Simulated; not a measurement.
Reaction (ligand exchange at the Si–C bond): `CC(C)[SiH]` + NH₃ → `N[SiH]` + `CCC`

Calculated with an electronic-structure code (gas phase, PBE0-D4/def2-TZVP geometries, no zero-point term in ΔE). CCSD(T)/CBS adds triple-zeta CCSD(T) − MP2 to the extrapolated MP2 energy (def2 sets, frozen cores). This one scheme is used for every species. Functionals use def2-TZVPP. B3LYP here is the variant with VWN-RPA as its local correlation; programs differ in this. HSE06 is defined as in plane-wave codes.

CCSD(T)/CBS gives -135.8 kJ/mol.

Question: Another level gave -130.8 kJ/mol. Which?
A. HSE06/def2-TZVPP
B. ωB97M-V/def2-TZVPP
C. B3LYP/def2-TZVPP
D. CAM-B3LYP-D4/def2-TZVPP

Answer: A. HSE06 -130.8, CAM-B3LYP-D4 -146.7, ωB97M-V -135.1, B3LYP -151.5 kJ/mol.

Largest T1 diagnostic among the species: 0.015.

From BLYP to BHLYP (50 % exact exchange), in def2-TZVPP and without D4, ΔE moves by −3.8 kJ/mol. In def2-TZVPP, CCSD(T) changes the Hartree–Fock value by +34.0 kJ/mol (the triples alone add +5.6 kJ/mol) and MP2 changes it by +38.4 kJ/mol.

CCSD(T)/CBS has its own doubt, a few kJ/mol and more with outer-core shells, so smaller differences from it don't rank the levels.

Wall times of runs on species here (4 to 12 atoms): PBE0-D4/def2-TZVPP single point (4 runs), 0.46 to 4.6 s each; PBE0-D4/def2-TZVP vibrational analysis (4 runs), 7.5 s to 3.9 min each. They ran on 2 threads of AMD EPYC 7R13 (where recorded). Some hosts were shared, and the program was a development build.
